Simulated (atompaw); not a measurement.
Cutoff test, bismuth, PAW (atompaw)

atompaw 4.2.0.5 input, output lines left out:

```
Bi 83
GGA-PBE scalarrelativistic loggrid 2001 logderivrange -4 5 226
6 6 5 4 0 0
6 0 1.5
6 1 3.5
0 0 0
c
c
c
c
c
v
c
c
c
c
v
c
c
v
c
2
2.00 1.80 1.75 1.20
y
3.7
n
y
0.05
n
y
-1.4
n
custom rrkj gramschmidtortho besselshape
bessel
2.00
2.00
2.00
2.00
2.00
1.75
```

The pseudo-atom Hamiltonian at the reference potential is diagonalised in spherical Bessel functions j_l(qr) that vanish at 20 bohr, with q² up to the cutoff. All-electron valence levels (Ry): 6s -1.1025, 6p -0.3612, 5d -2.0509.

How do the lowest levels (Ry) of each channel move with the cutoff, and are there ghosts?

```csv
cutoff (Ry),s #1,p #1,p #2,d #1,d #2,f #1,Σ f·Δε (mRy)
8,-1.0995,-0.3565,0.0219,-1.3989,0.0526,0.1080,6541.9
10,-1.1017,-0.3585,0.0218,-1.6783,0.0515,0.1080,3737.4
15,-1.1020,-0.3609,0.0217,-1.9553,0.0502,0.1080,958.9
18,-1.1023,-0.3610,0.0217,-2.0239,0.0497,0.1080,272.1
25,-1.1024,-0.3611,0.0217,-2.0481,0.0491,0.1080,29.4
30,-1.1024,-0.3612,0.0217,-2.0502,0.0487,0.1080,8.1
35,-1.1025,-0.3612,0.0217,-2.0503,0.0484,0.1080,7.0
45,-1.1025,-0.3612,0.0217,-2.0509,0.0484,0.1080,1.3
50,-1.1025,-0.3612,0.0217,-2.0509,0.0483,0.1080,1.0
60,-1.1025,-0.3612,0.0217,-2.0509,0.0483,0.1080,0.6
70,-1.1025,-0.3612,0.0217,-2.0509,0.0483,0.1080,0.3
400,-1.1025,-0.3612,0.0217,-2.0510,0.0483,0.1080,0.0
```

Result: no extra level below or beside the all-electron valence levels (s, p, d, f tested); 10 mRy is reached at 30 Ry and 1 mRy at 55 Ry.

Time and hardware: the atompaw run behind this took 24 s of wall time on one thread (processor not recorded).
